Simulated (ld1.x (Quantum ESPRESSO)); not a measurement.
# Building the PAW potential for As (Z = 33) (Wu–Cohen, scalar-relativistic).

ld1.x (Quantum ESPRESSO) 7.5 was run on this input:

```
&input
   title='As', zed=33., rel=1, dft='WC', iswitch=3,
   config='[Ar] 3d10 4s2 4p3',
   nld=3, rlderiv=1.55, eminld=-5.0, emaxld=5.0, deld=0.02
 /
 &inputp
   pseudotype=3, lpaw=.true., tm=.true., lloc=-1, rcloc=0.60,
   nlcc=.true., new_core_ps=.true.,
   which_augfun='BESSEL', rmatch_augfun=0.55,
   file_pseudopw='As.UPF', file_wfcaegen='ae.wfc', file_wfcncgen='nc.wfc', file_beta='beta', file_chi='chi', file_wfcusgen='us.wfc'
 /
6
4S  1  0   2.00   0.00  1.05  1.35  0.0
4S  1  0   0.00  -0.70  1.05  1.35  0.0
4P  2  1   3.00   0.00  1.00  1.40  0.0
4P  2  1   0.00  -0.05  1.00  1.40  0.0
3D  3  2  10.00   0.00  0.50  0.65  0.0
3D  3  2   0.00  -2.50  0.50  0.65  0.0
 &test
   configts(1)='3d10 4s2 4p3'
 /
```

Command:

```bash
ld1.x < As.in > As.out
```

Resulting log (shortened: banner, matrices, multipoles, cross overlaps and the repeated all-electron block are left out):

```
[... start of the log left out ...]
       Zero norm: self consistency problem; state:  2 (l=  0, j=0.0)
       Zero norm: self consistency problem; state:  3 (l=  1, j=0.0)
       Zero norm: self consistency problem; state:  1 (l=  2, j=0.0)
       Zero norm: self consistency problem; state:  2 (l=  0, j=0.0)
       Zero norm: self consistency problem; state:  3 (l=  1, j=0.0)
       Zero norm: self consistency problem; state:  1 (l=  2, j=0.0)
       Zero norm: self consistency problem; state:  2 (l=  0, j=0.0)
       Zero norm: self consistency problem; state:  3 (l=  1, j=0.0)
       Zero norm: self consistency problem; state:  1 (l=  2, j=0.0)
       Zero norm: self consistency problem; state:  2 (l=  0, j=0.0)
       Zero norm: self consistency problem; state:  3 (l=  1, j=0.0)
       Zero norm: self consistency problem; state:  1 (l=  2, j=0.0)
       Zero norm: self consistency problem; state:  2 (l=  0, j=0.0)
       Zero norm: self consistency problem; state:  3 (l=  1, j=0.0)
       Zero norm: self consistency problem; state:  1 (l=  2, j=0.0)
       Zero norm: self consistency problem; state:  2 (l=  0, j=0.0)
       Zero norm: self consistency problem; state:  3 (l=  1, j=0.0)
       Zero norm: self consistency problem; state:  1 (l=  2, j=0.0)
       Zero norm: self consistency problem; state:  2 (l=  0, j=0.0)
       Zero norm: self consistency problem; state:  3 (l=  1, j=0.0)
       Zero norm: self consistency problem; state:  1 (l=  2, j=0.0)
       Zero norm: self consistency problem; state:  2 (l=  0, j=0.0)
       Zero norm: self consistency problem; state:  3 (l=  1, j=0.0)
       Zero norm: self consistency problem; state:  1 (l=  2, j=0.0)
       Zero norm: self consistency problem; state:  2 (l=  0, j=0.0)
       Zero norm: self consistency problem; state:  3 (l=  1, j=0.0)
       Zero norm: self consistency problem; state:  1 (l=  2, j=0.0)
       Zero norm: self consistency problem; state:  2 (l=  0, j=0.0)
       Zero norm: self consistency problem; state:  3 (l=  1, j=0.0)

 %%%%%%%%%%%%%%%%%%%%%%%%%%%%%%%%%%%%%%%%%%%%%%%%%%%%%%%%%%%%%%%%%%%%%%%%%%%%%%
     Error in routine run_pseudo (1):
     Errors in PS-KS equation
 %%%%%%%%%%%%%%%%%%%%%%%%%%%%%%%%%%%%%%%%%%%%%%%%%%%%%%%%%%%%%%%%%%%%%%%%%%%%%%

     stopping ...
```

The run stopped because the pseudo-atom solver did not find the valence states with the expected number of nodes, which is the usual sign of a ghost state.

The run took about 0.89 s on one core of a shared server CPU.
